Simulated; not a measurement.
Saddle point of C5H13B, singlet (C₃H₉B ([CH3][B]([CH3])[CH3]) + C₂H₄ (C=C) → C₅H₁₃B ([CH3][CH2][CH2][B]([CH3])[CH3]); bonds formed: B1–C5, C2–C6; bonds broken: B1–C2), PBE0-D4/def2-TZVP structure:

```xyz
19
angstrom
B -0.1495 -0.2671 0.1795
C 0.5032 1.4805 0.0907
C -1.6522 0.0529 0.6305
C 0.8500 -0.9943 1.1953
C -0.1363 -0.9999 -1.3099
C 0.5597 0.2335 -1.4734
H 0.4690 1.4755 1.1815
H 1.5034 1.8124 -0.1807
H -0.2376 2.1900 -0.2695
H -2.2286 0.5917 -0.1293
H -2.1841 -0.8828 0.8297
H -1.6863 0.6510 1.5487
H 0.9026 -0.4793 2.1619
H 1.8764 -1.0682 0.8173
H 0.5125 -2.0167 1.3939
H -1.1179 -1.0862 -1.7596
H 0.4560 -1.9066 -1.3153
H 0.1198 1.0178 -2.0757
H 1.6398 0.1956 -1.5156
```

Energies are electronic, without zero-point energy. Barriers and step energies count from the start structure reached by relaxing down the imaginary mode; all methods use the PBE0-D4 structures, on which another method's saddle can fall below an end. Program: an electronic-structure code. Basis: def2-TZVPP, with def2-QZVPP for the basis limit. Cores are frozen in the correlated methods. B3LYP uses VWN-RPA correlation. Extrapolation: Hartree–Fock as exp(−7.88 √X), correlation as X^−2.97.

```json
{"method": "SPW92", "barrier (eV)": "0.341", "step energy (eV)": "-1.351"}
{"method": "PBE-D4", "barrier (eV)": "0.822", "step energy (eV)": "-0.990"}
{"method": "BLYP-D4", "barrier (eV)": "?", "step energy (eV)": "-0.731"}
{"method": "r2SCAN-D4", "barrier (eV)": "0.967", "step energy (eV)": "-0.989"}
{"method": "B97M-V", "barrier (eV)": "?", "step energy (eV)": "-0.946"}
{"method": "PBE0-D4", "barrier (eV)": "0.894", "step energy (eV)": "-1.101"}
{"method": "B3LYP-D4", "barrier (eV)": "1.305", "step energy (eV)": "-0.842"}
{"method": "r2SCAN0-D4", "barrier (eV)": "0.995", "step energy (eV)": "-1.080"}
{"method": "BHLYP-D4", "barrier (eV)": "1.445", "step energy (eV)": "-0.939"}
{"method": "CAM-B3LYP-D4", "barrier (eV)": "?", "step energy (eV)": "-0.947"}
{"method": "wB97X-V", "barrier (eV)": "1.107", "step energy (eV)": "-1.052"}
{"method": "wB97M-V", "barrier (eV)": "1.098", "step energy (eV)": "-0.962"}
{"method": "B2PLYP", "barrier (eV)": "1.260", "step energy (eV)": "-0.880"}
{"method": "PBE-QIDH", "barrier (eV)": "0.898", "step energy (eV)": "-1.156"}
{"method": "RPA on PBE", "barrier (eV)": "1.101", "step energy (eV)": "-0.890"}
{"method": "HF", "barrier (eV)": "2.124", "step energy (eV)": "-0.766"}
{"method": "MP2", "barrier (eV)": "0.891", "step energy (eV)": "-1.019"}
{"method": "CCSD", "barrier (eV)": "1.278", "step energy (eV)": "-0.931"}
{"method": "CCSD(T)", "barrier (eV)": "1.121", "step energy (eV)": "-0.921"}
```

(1) Fill in the withheld barriers. (An estimate is asked for; the value comes from the calculation.)

No T1 diagnostic of these runs exceeds 0.011.

Answers

(1) By the calculation: B97M-V 1.147; CAM-B3LYP-D4 1.298; BLYP-D4 1.265 eV. Each is the energy of the saddle less that of the start structure, by the same method.

For comparison, the barrier by CCSD(T) at an estimated basis limit (MP2 extrapolated from triple and quadruple zeta, plus CCSD(T) − MP2 in triple zeta) is 1.140 eV.

Labels in which every atom is bracketed show which atoms are joined, not bond orders.

For scale, one of the runs: CCSD(T)/def2-TZVPP, 368 basis functions, launched by `dft run in.yaml --threads 4 --pin off --events-out ev --progress --plain --max-ram 63488MiB --backend cuda --devices 0, --max-vram 37GiB`. Time: 7 s of wall clock on 4 CPU threads of an AMD EPYC 7R13 and a share of one NVIDIA H100; the host was shared. Peak host memory: 0.88 GiB.
